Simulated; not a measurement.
Born–Oppenheimer molecular dynamics of AlCl₂H₆NSi (11 atoms, charge 0, multiplicity 1). It starts at the highest image of a converged band. Of that band: Neighbouring images differ by up to 1.2 eV, so the band resolves the path poorly. A vibrational analysis at the climbing image gives one clearly imaginary mode, 1244i cm⁻¹: a first-order saddle point.

Method: RKS PBE0-D4/def2-SVP.

```json
{
  "ensemble": "NVE (velocity Verlet)",
  "time step": "0.5 fs",
  "steps asked": "200",
  "starting velocities drawn for": "300 K",
  "seed": "9270"
}
```

Frames 0.5 fs apart, positions in Å.

Velocities at 20.0 fs (Å/ps):

```
Al 0.23 4.62 -2.28
Si 3.68 -5.73 9.67
Cl -1.56 2.25 -2.08
Cl 1.99 -0.51 1.70
H -4.58 21.42 -20.75
N -5.72 -3.77 -10.61
H 2.16 -2.74 11.19
H -5.60 -1.29 6.48
H -23.11 20.69 -26.90
H -1.86 -7.85 -11.63
H -11.48 -3.10 -5.97
```

```xyz
11
Properties=species:S:1:pos:R:3 time_fs=20.0 energy_less_start_eV=-0.209 T=480
Al -0.843 -0.266 -0.767
Si 1.035 -0.850 1.109
Cl -0.166 -1.049 -2.575
Cl -2.613 -0.865 0.124
H 0.501 0.328 0.369
N -0.601 1.504 -0.764
H 2.495 -0.972 0.810
H 0.730 -0.548 2.537
H 0.255 -2.045 0.651
H 0.173 1.922 -1.246
H -1.065 2.215 -0.168
11
Properties=species:S:1:pos:R:3 time_fs=20.5 energy_less_start_eV=-0.220 T=489
Al -0.843 -0.264 -0.768
Si 1.037 -0.853 1.114
Cl -0.166 -1.048 -2.576
Cl -2.612 -0.866 0.124
H 0.499 0.339 0.359
N -0.604 1.502 -0.769
H 2.496 -0.973 0.816
H 0.728 -0.549 2.540
H 0.243 -2.034 0.637
H 0.172 1.918 -1.252
H -1.070 2.213 -0.172
11
Properties=species:S:1:pos:R:3 time_fs=21.0 energy_less_start_eV=-0.226 T=494
Al -0.843 -0.261 -0.769
Si 1.039 -0.856 1.119
Cl -0.167 -1.047 -2.577
Cl -2.611 -0.866 0.125
H 0.497 0.350 0.348
N -0.608 1.501 -0.774
H 2.496 -0.975 0.822
H 0.725 -0.550 2.544
H 0.232 -2.024 0.624
H 0.172 1.915 -1.259
H -1.075 2.208 -0.177
11
Properties=species:S:1:pos:R:3 time_fs=21.5 energy_less_start_eV=-0.228 T=496
Al -0.843 -0.258 -0.770
Si 1.041 -0.859 1.124
Cl -0.168 -1.046 -2.578
Cl -2.610 -0.866 0.126
H 0.496 0.361 0.339
N -0.611 1.500 -0.779
H 2.497 -0.977 0.827
H 0.722 -0.551 2.547
H 0.221 -2.014 0.611
H 0.173 1.913 -1.267
H -1.078 2.203 -0.184
11
Properties=species:S:1:pos:R:3 time_fs=22.0 energy_less_start_eV=-0.226 T=494
Al -0.843 -0.256 -0.772
Si 1.043 -0.862 1.129
Cl -0.168 -1.045 -2.579
Cl -2.609 -0.867 0.127
H 0.497 0.371 0.331
N -0.614 1.498 -0.784
H 2.496 -0.980 0.833
H 0.720 -0.553 2.550
H 0.211 -2.004 0.598
H 0.173 1.911 -1.275
H -1.080 2.195 -0.192
11
Properties=species:S:1:pos:R:3 time_fs=22.5 energy_less_start_eV=-0.219 T=488
Al -0.843 -0.253 -0.773
Si 1.045 -0.865 1.134
Cl -0.169 -1.044 -2.580
Cl -2.608 -0.867 0.128
H 0.499 0.380 0.324
N -0.618 1.497 -0.789
H 2.496 -0.983 0.839
H 0.717 -0.556 2.552
H 0.201 -1.995 0.586
H 0.173 1.910 -1.283
H -1.082 2.187 -0.201
11
Properties=species:S:1:pos:R:3 time_fs=23.0 energy_less_start_eV=-0.208 T=479
Al -0.843 -0.250 -0.775
Si 1.047 -0.868 1.139
Cl -0.170 -1.043 -2.581
Cl -2.607 -0.867 0.129
H 0.502 0.387 0.319
N -0.621 1.497 -0.794
H 2.496 -0.986 0.845
H 0.715 -0.559 2.555
H 0.192 -1.985 0.574
H 0.173 1.909 -1.292
H -1.084 2.178 -0.210
11
Properties=species:S:1:pos:R:3 time_fs=23.5 energy_less_start_eV=-0.196 T=469
Al -0.844 -0.247 -0.776
Si 1.048 -0.871 1.144
Cl -0.170 -1.042 -2.582
Cl -2.607 -0.868 0.130
H 0.507 0.393 0.316
N -0.625 1.496 -0.799
H 2.495 -0.990 0.851
H 0.713 -0.562 2.558
H 0.184 -1.976 0.562
H 0.171 1.908 -1.300
H -1.086 2.170 -0.220
11
Properties=species:S:1:pos:R:3 time_fs=24.0 energy_less_start_eV=-0.185 T=460
Al -0.844 -0.244 -0.778
Si 1.050 -0.874 1.149
Cl -0.171 -1.041 -2.583
Cl -2.606 -0.868 0.132
H 0.513 0.397 0.315
N -0.628 1.496 -0.805
H 2.495 -0.994 0.857
H 0.710 -0.566 2.561
H 0.177 -1.966 0.552
H 0.168 1.906 -1.307
H -1.088 2.163 -0.228
11
Properties=species:S:1:pos:R:3 time_fs=24.5 energy_less_start_eV=-0.180 T=455
Al -0.844 -0.242 -0.780
Si 1.052 -0.877 1.154
Cl -0.172 -1.041 -2.584
Cl -2.605 -0.869 0.133
H 0.522 0.399 0.316
N -0.631 1.495 -0.810
H 2.495 -0.999 0.862
H 0.708 -0.570 2.564
H 0.171 -1.957 0.542
H 0.164 1.905 -1.314
H -1.092 2.157 -0.236
11
Properties=species:S:1:pos:R:3 time_fs=25.0 energy_less_start_eV=-0.184 T=459
Al -0.844 -0.239 -0.782
Si 1.054 -0.880 1.158
Cl -0.172 -1.040 -2.585
Cl -2.604 -0.869 0.134
H 0.532 0.400 0.319
N -0.634 1.495 -0.816
H 2.495 -1.004 0.868
H 0.706 -0.575 2.567
H 0.166 -1.948 0.533
H 0.158 1.904 -1.320
H -1.096 2.154 -0.242
11
Properties=species:S:1:pos:R:3 time_fs=25.5 energy_less_start_eV=-0.197 T=470
Al -0.845 -0.236 -0.783
Si 1.056 -0.882 1.163
Cl -0.172 -1.039 -2.587
Cl -2.603 -0.870 0.135
H 0.543 0.398 0.325
N -0.637 1.495 -0.821
H 2.496 -1.011 0.874
H 0.704 -0.580 2.571
H 0.161 -1.938 0.525
H 0.151 1.903 -1.326
H -1.102 2.153 -0.246
```

Of the whole run (100 fs, mean temperature of the second half 916 K): The conserved energy stayed within 0.09 meV per atom of its start (net change 0.066 meV per atom), so the integration is sound. The system heated up, since it started high on the potential surface and ran downhill. A run of 0.1 ps of so small a system gives no equilibrium averages. The orbitals stay closed-shell, which can raise the energy where a bond breaks towards radicals; this wasn't checked here.

Time of the run: 12 min on 2 threads of Arm Neoverse V1 (shared host), peak memory 0.28 GiB.
